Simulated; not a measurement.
Trial structure: [NbF4]+ (intended: SMILES [F][Nb+]([F])([F])[F]), bond Nb1-F4 stretched by 0.5 A.

```xyz
5

Nb     0.0638     0.0525     0.0572
F      1.2298     0.8852    -0.9662
F      0.9132    -1.0586     1.1279
F     -1.3828    -1.1094    -1.2375
F     -0.8242     1.2305     1.0185
```
Charge +1, spin multiplicity 1.

Task: Describe the outcome of relaxing it with PBE0/def2-TZVP with def2 ECPs, restricted as run.

Result: After 5 energy evaluations the energy has fallen by 49.4 kcal/mol and the intended bonds are there. The end point (Td): minimum.

Final geometry:
```xyz
5

Nb    -0.0001     0.0000     0.0000
F      1.1800     0.8452    -1.0369
F      0.8601    -1.1245     1.0851
F     -1.1410    -0.9149    -1.0214
F     -0.8992     1.1944     0.9731
```

Bonds are judged by distance (1.2 times the sum of covalent radii, 1.32 for bridging hydrogen, 1.5 where pieces are held stiffly; atoms across a flat four-ring of two O, N, S or halogen bridges, and doubly bridged s-block atoms, are not joined).

The first relaxation and Hessian took about 110 core-seconds (a rough figure).
